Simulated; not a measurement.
Reactions of `[CH3][In]([CH3])[F]`.

Calculated with an electronic-structure code (gas phase, PBE0-D4/def2-TZVP geometries, no zero-point term in ΔE). CCSD(T)/CBS is the MP2 limit (def2-TZVPP, def2-QZVPP) plus CCSD(T) − MP2 in def2-TZVPP, frozen cores. This one scheme is used for every species, atoms too. For atomizations the MP2-based limit and the directly extrapolated one differ by several kJ/mol either way, and by 10 to 25 for some Ge, Se and Sn compounds, so smaller differences from it don't rank the levels. DFT in def2-TZVPP. No spin–orbit coupling; open shells (•) take unrestricted orbitals. Spin–orbit coupling would lower the free atoms: a little for C, F; strongly for In. Elements past krypton have def2 core potentials. Bonds to Ge, In, Sn are less sure, by a few kJ/mol each and by 10 to 20 or more in all where they break to atoms, as the def2 sets lack core-valence functions. Scalar relativity is left out up to krypton. Each species was taken in one conformer, which may not be the lowest.

```tsv
reaction	CCSD(T)/CBS(def2) (kcal/mol)
`[CH3][In]([CH3])[F]` → 2 C• + F• + 6 H• + In•	828.0
`[CH3][In]([CH3])[F]` + `C[O][In]([F])[Cl]` → `C[O][In]([CH3])[F]` + `[CH3][In]([F])[Cl]`	-7.4
`[CH3][In]([CH3])[F]` + H₂O → `[CH3][In]([CH3])[OH]` + H–F	10.0
`[CH3][In]([CH3])[F]` + NH₃ → `[CH3][In]([CH3])[NH2]` + H–F	?
`[CH3][In]([CH3])[F]` + CH₄ → `[CH3][In]([CH3])[CH3]` + H–F	?
`[CH3][In]([CH3])[F]` + H–F → `[CH3][In]([F])[F]` + CH₄	-18.5
`[CH3][In]([CH3])[F]` + H₂ → `[CH3][InH][CH3]` + H–F	18.2
`[CH3][In]([CH3])[F]` + `N#C[SiH](F)F` → `[CH3][In]([F])[C]#N` + `C[SiH](F)F`	?
`[CH3][In]([CH3])[F]` + `O=[C](O)[GeH3]` → `[CH3][In]([F])[GeH3]` + `CC(=O)O`	-18.3
`[CH3][In]([CH3])[F]` + `N#[C][SnH2][Cl]` → `[CH3][In]([F])[C]#N` + `[CH3][SnH2][Cl]`	-5.4
```

Fill in the missing values. (An estimate is asked.)

The program gave: `[CH3][In]([CH3])[F]` + NH₃ → `[CH3][In]([CH3])[NH2]` + H–F: +16.0 kcal/mol; `[CH3][In]([CH3])[F]` + CH₄ → `[CH3][In]([CH3])[CH3]` + H–F: +28.0 kcal/mol; `[CH3][In]([CH3])[F]` + `N#C[SiH](F)F` → `[CH3][In]([F])[C]#N` + `C[SiH](F)F`: -7.7 kcal/mol.

Largest T1 diagnostic: 0.016, for `C[O][In]([F])[Cl]`.

Wall-clock times of runs on species here (2 to 13 atoms): PBE0-D4/def2-TZVPP single point (22 runs), 0.05 to 6 s each; MP2/def2-QZVPP single point (15 runs), 8 to 55 s each; PBE0-D4/def2-TZVP relaxation (22 runs), 0.15 s to 2.2 min each; PBE0-D4/def2-TZVP vibrational analysis (22 runs), 0.15 s to 6 min each. They ran on 2 to 4 threads of various AMD EPYC and Arm Neoverse processors (where recorded). Some hosts were shared, and the program was a development build.
